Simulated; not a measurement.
`COB(F)Cl` and `FB(Cl)CCl` differ in one atom or group.

PBE0-D4/def2-TZVP geometries, multiplicity 1. Each molecule was computed in one conformer, which needn't be the lowest.

```
                                                                                  property  `COB(F)Cl`
ideal-gas entropy at 298 K and 1 bar (rigid rotor, harmonic PBE0-D4/def2-TZVP) / J/(mol·K)         336
                                                        HOMO energy (PBE0/def2-TZVPP) / eV       -9.30
                                                   HOMO–LUMO gap (ωB97M-V/def2-TZVPP) / eV       13.83
                                                     HOMO–LUMO gap (B3LYP/def2-TZVPP) / eV        9.35
                                                        LUMO energy (PBE0/def2-TZVPP) / eV        0.57
                                        size of the dipole moment (ωB97M-V/def2-TZVPP) / D        2.41
```

Give the same properties after the change, and the shifts. (Estimate.)

The calculation gave: 
```tsv
property	`FB(Cl)CCl`	shift
ideal-gas entropy at 298 K and 1 bar (rigid rotor, harmonic PBE0-D4/def2-TZVP) / J/(mol·K)	334	-2
HOMO energy (PBE0/def2-TZVPP) / eV	-8.64	0.66
HOMO–LUMO gap (ωB97M-V/def2-TZVPP) / eV	11.66	-2.17
HOMO–LUMO gap (B3LYP/def2-TZVPP) / eV	6.82	-2.53
LUMO energy (PBE0/def2-TZVPP) / eV	-1.35	-1.92
size of the dipole moment (ωB97M-V/def2-TZVPP) / D	1.79	-0.62
```

With PBE0 the HOMO rises by 0.66 eV and the LUMO falls by 1.92 eV, so the gap narrows by about 2.58 eV. PBE moves the HOMO by 0.56 eV and ωB97M-V by 0.73 eV. The zero-point energy changes by -37.7 kJ/mol with -3 modes. Dipoles are sizes alone; their direction can turn. Modes under 60 cm⁻¹, often nearly free rotors, make the harmonic entropy too high.

B3LYP here is the variant with VWN-RPA as its local correlation; programs differ in this.

Positive LUMOs are unbound, so they and the gaps depend on the basis.

Wall times of runs on species here (7 to 8 atoms): PBE0-D4/def2-TZVPP single point (2 runs), 2.6 to 8.1 s each; B97M-V/def2-TZVPP single point (2 runs), 6.5 to 13 s each; wB97M-V/def2-TZVPP single point (2 runs), 8.5 to 18 s each; PBE0-D4/def2-TZVP relaxation (2 runs), 29 to 40 s each; PBE0-D4/def2-TZVP vibrational analysis (2 runs), 1.9 to 2.5 min each. They ran on 2 threads of Arm Neoverse V1 (where recorded). Some hosts were shared, so the times are rough. The program was a development build.
